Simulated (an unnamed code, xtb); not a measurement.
One start, two levels: [TaF4]+ (intended: SMILES [F][Ta+]([F])([F])[F]), bond Ta1-F5 stretched by 1.4 A.

```xyz
5

Ta     0.1189    -0.0302    -0.2471
F     -1.0580     0.3013    -1.5368
F      1.4732     1.1120    -0.3743
F      0.7452    -1.6861    -0.4312
F     -1.2794     0.3029     2.5892
```
Charge +1, spin multiplicity 1.

With GFN2-xTB (xtb 6.7.1) the first stationary point (minimum) lies 337.8 kJ/mol below the start; the intended bonds are there; point group Td.

### Question
What does B3LYP (VWN5)/def2-TZVP with def2 ECPs, restricted (unnamed code) give from the same start?

### Answer
The same connectivity: the first stationary point (minimum) lies 597.9 kJ/mol below the start; the intended bonds are there; point group Td.
Bonds (Å): Ta1–F2 1.812, Ta1–F3 1.812, Ta1–F4 1.812, Ta1–F5 1.812; angles (°): F2–Ta1–F3 109.5, F2–Ta1–F4 109.5, F2–Ta1–F5 109.5, F3–Ta1–F4 109.5, F3–Ta1–F5 109.5, F4–Ta1–F5 109.5. Spin–orbit coupling is left out, which matters for heavy atoms. Bonds are judged by distance (1.2 times the sum of covalent radii, 1.32 for bridging hydrogen, 1.5 where pieces are held stiffly; atoms across a flat four-ring of two O, N, S or halogen bridges, and doubly bridged s-block atoms, are not joined).
